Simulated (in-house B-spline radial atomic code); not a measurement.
Successive ionisation energies of fermium; each step leads to the configuration of the next row (after the last: [Kr] 4d2). Dirac energy differences include first-order Breit, QED and recoil terms. NIST's values go from ground level to ground level; the uncertainty of those that are theory runs from under 0.1 % in few-electron ions to several per cent in heavy many-electron ones. Computed with a B-spline radial code for spherical atoms: Dirac-Hartree-Fock, average of the configuration, finite nuclei.

```tsv
ion	configuration	ionisation energy (eV)	tabulated value (eV)	computed minus tabulated (eV)	highest orbital	largest mean radius (bohr)
Fm44+	[Kr] 4d10 4f10	2223.7	2120	104	4f7/2	0.30253
Fm45+	[Kr] 4d10 4f9	2303.0	2210	93	4f7/2	0.30097
Fm46+	[Kr] 4d10 4f8	2383.3	2300	83	4f7/2	0.29962
Fm47+	[Kr] 4d10 4f7	?	?	?	?	?
Fm48+	[Kr] 4d10 4f6	2547.0	2490	57	4f7/2	0.29693
Fm49+	[Kr] 4d10 4f5	2630.4	2590	40	4f7/2	0.29559
Fm50+	[Kr] 4d10 4f4	2714.8	2680	35	4f7/2	0.29425
Fm51+	[Kr] 4d10 4f3	2800.2	2760	40	4f7/2	0.29291
Fm52+	[Kr] 4d10 4f2	2886.7	2850	37	4f7/2	0.29157
Fm53+	[Kr] 4d10 4f1	2974.1	2950	24	4f7/2	0.29024
Fm54+	[Kr] 4d10	3436.8	3403	34	4d5/2	0.28891
Fm55+	[Kr] 4d9	3517.9	3480	38	4d5/2	0.28779
Fm56+	[Kr] 4d8	?	?	?	?	?
Fm57+	[Kr] 4d7	?	?	?	?	?
Fm58+	[Kr] 4d6	3764.8	3730	35	4d5/2	0.28446
Fm59+	[Kr] 4d5	3848.4	3810	38	4d5/2	0.28336
Fm60+	[Kr] 4d4	3932.6	3986	-53	4d5/2	0.28227
Fm61+	[Kr] 4d3	4017.4	4070	-53	4d5/2	0.28119
```

(1) Fill in the row of Fm47+.

(2) Fill in the row of Fm56+.

(3) Fill in the row of Fm57+.

Where a p, d or f electron is removed, the computed value is a mean over both j, so it misses the tabulated one by a part of the spin-orbit splitting; averaging over terms and missing correlation add to the gap, relatively most at low charge.

## Answers

(1) ionisation energy (eV): 2464.6; tabulated value (eV): 2390; computed minus tabulated (eV): 75; highest orbital: 4f7/2; largest mean radius (bohr): 0.29828.

(2) ionisation energy (eV): 3599.6; tabulated value (eV): 3561; computed minus tabulated (eV): 39; highest orbital: 4d5/2; largest mean radius (bohr): 0.28667.

(3) ionisation energy (eV): 3681.9; tabulated value (eV): 3647; computed minus tabulated (eV): 35; highest orbital: 4d5/2; largest mean radius (bohr): 0.28556.

Cost: 19 timed runs behind this needed 0.37 to 1.6 s of wall time each (median 0.72 s), on one thread (processor not recorded).
